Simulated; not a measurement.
The numbers below are computed, except where a source is named.
Species: Lr3+. Configuration: [Rn] 5f14. Code: a radial shooting solver on a logarithmic mesh with Libxc functionals. Model: non-relativistic Kohn-Sham, PBE, spin-polarised, spherical densities, point nucleus; relativity is left out, which matters for an element this heavy.

Normalised radial functions P(r) = r R(r), r in bohr:

r              5d       6p
0.001179   0.0000   0.0014
0.001361   0.0000   0.0019
0.001584   0.0001   0.0025
0.00183    0.0001   0.0033
0.002113   0.0002   0.0044
0.00246    0.0003   0.0058
0.002841   0.0004   0.0076
0.003308   0.0006   0.0101
0.00382    0.0009   0.0131
0.004412   0.0014   0.0170
0.005136   0.0022   0.0221
0.005931   0.0033   0.0283
0.00685    0.0049   0.0359
0.007975   0.0074   0.0458
0.00921    0.0110   0.0572
0.01064    0.0161   0.0706
0.01238    0.0239   0.0868
0.0143     0.0345   0.1040
0.01651    0.0493   0.1222
0.01923    0.0709   0.1413
0.0222     0.0987   0.1574
0.02564    0.1352   0.1691
0.02985    0.1847   0.1731
0.03448    0.2428   0.1652
0.03982    0.3110   0.1424
0.04635    0.3907   0.0992
0.05353    0.4667   0.0399
0.06232    0.5357  -0.0382
0.07197    0.5745  -0.1177
0.08312    0.5690  -0.1886
0.09676    0.4948  -0.2343
0.1117     0.3466  -0.2315
0.1291     0.1229  -0.1721
0.1502    -0.1723  -0.0507
0.1735    -0.4621   0.0978
0.2004    -0.6971   0.2388
0.2333    -0.8092   0.3263
0.2694    -0.7305   0.3087
0.3111    -0.4561   0.1799
0.3622     0.0045  -0.0468
0.4183     0.5121  -0.2798
0.4831     0.9752  -0.4468
0.5624     1.3043  -0.4762
0.6495     1.4066  -0.3378
0.7501     1.3130  -0.0665
0.8733     1.0683   0.2872
1.009      0.7820   0.6013
1.174      0.4992   0.8375
1.356      0.2907   0.9363
1.566      0.1502   0.9130
1.823      0.0649   0.7854
2.105      0.0252   0.6102
2.431      0.0083   0.4265
2.831      0.0021   0.2594
3.269      0.0005   0.1429
3.775      0.0001   0.0684
4.395      0.0000   0.0264
5.076      0.0000   0.0089

5d: eigenvalue -186.79 eV, 2 radial nodes at r = 0.138, 0.362 bohr, <r> = 0.707 bohr, 90 % of the charge inside 1.02 bohr. 6p: eigenvalue -50.785 eV, 4 radial nodes at r = 0.0580, 0.158, 0.352, 0.773 bohr, <r> = 1.59 bohr, 90 % of the charge inside 2.29 bohr.

Time and hardware: the calculation behind this took 0.37 s (wall time) on one thread (processor not recorded).
